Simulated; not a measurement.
Conformers and stereoisomers of C₃H₃F₃O, SMILES `FCC1(F)OC1F`, each relaxed with PBE0-D4/def2-TZVP. CBS adds the triple-zeta coupled-cluster correction to the MP2 limit.

Not all of them had a frequency check.

Conformer A:

Cartesian coordinates in Å:
```
F 1.108 1.854 -0.018
C -0.048 1.207 0.337
C 0.194 -0.269 0.392
F 1.133 -0.609 1.295
O -0.946 -1.082 0.412
C -0.092 -1.194 -0.688
F -0.597 -0.747 -1.849
H -0.825 1.421 -0.399
H -0.360 1.557 1.326
H 0.433 -2.137 -0.807
```

Conformer B:

Cartesian coordinates in Å:
```
F -2.157 0.732 0.273
C -1.226 -0.201 -0.107
C 0.107 0.145 0.472
F 0.126 0.075 1.818
O 0.788 1.256 -0.045
C 1.366 0.007 -0.239
F 1.390 -0.427 -1.513
H -1.158 -0.218 -1.196
H -1.541 -1.180 0.265
H 2.305 -0.189 0.271
```

(1) Which is lowest in electronic energy at CCSD(T)/CBS (frozen core, def2 sets), and by how much? (Estimate.)

(2) Give the energies relative to A (kJ/mol) with PBE0-D4/def2-TZVPP, ωB97X-V/def2-TZVPP, PBE/def2-TZVPP, B3LYP/def2-TZVPP, MP2/def2-TZVPP, MP2/CBS(def2), CCSD/CBS(def2). (Best estimate.)

## Answers

(1) The program gave: A; B lies 3.8 kJ/mol higher.

(2) The calculation gave: 
```json
{"level": "PBE0-D4/def2-TZVPP", "B": "3.4"}
{"level": "ωB97X-V/def2-TZVPP", "B": "3.4"}
{"level": "PBE/def2-TZVPP", "B": "3.2"}
{"level": "B3LYP/def2-TZVPP", "B": "3.5"}
{"level": "MP2/def2-TZVPP", "B": "3.7"}
{"level": "MP2/CBS(def2)", "B": "3.7"}
{"level": "CCSD/CBS(def2)", "B": "3.9"}
```

B3LYP here is the variant with VWN-RPA as its local correlation; programs differ in this.

Wall-clock times of runs on species here (10 atoms): PBE0-D4/def2-TZVPP single point (2 runs), 3 to 8.1 s each; wB97X-V/def2-TZVPP single point (2 runs), 8 to 17 s each; PBE0-D4/def2-TZVP relaxation (2 runs), 27 to 58 s each; PBE0-D4/def2-TZVP vibrational analysis, 6.1 min; CCSD(T)/def2-TZVPP single point (2 runs), 5.6 to 7.5 min each. They ran on 4 threads of Arm Neoverse V1 or Intel Xeon at 2.5 GHz. The hosts were shared with other jobs. The program was a development build.
